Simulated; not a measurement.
The input (input.yaml):

```yaml
crystal:
  periodic: [false, false, false]
  atoms:
    - { symbol: Ga, position_ang: [0.017073, -0.378322, -0.489352] }
    - { symbol: Cl, position_ang: [0.025126, -0.062912, 2.930852] }
    - { symbol: H, position_ang: [1.449705, 0.184556, -0.810552] }
    - { symbol: H, position_ang: [-1.436368, 0.12861, -0.811097] }
    - { symbol: F, position_ang: [0.047008, -1.938493, 0.300468] }
    - { symbol: H, position_ang: [0.043456, -1.244939, 2.299381] }
basis:
  gaussian: { orbitals: def2-SVP }
hamiltonian:
  xc: revpbe
  dispersion: d4
relax:
  f_tol: 0.03
  max_steps: 50
```

Launched with:

```bash
$ dft run input.yaml --threads 1 --pin off --max-ram 2048MiB --backend cpu --events-out ev --progress --plain --runs-dir out
```

Hardware: 1 thread of Arm Neoverse V2, with other jobs on the host.

Q: Roughly how long does this run take, and how much memory?

A: 29 s, with a peak of 0.14 GiB, for 16 ionic steps.
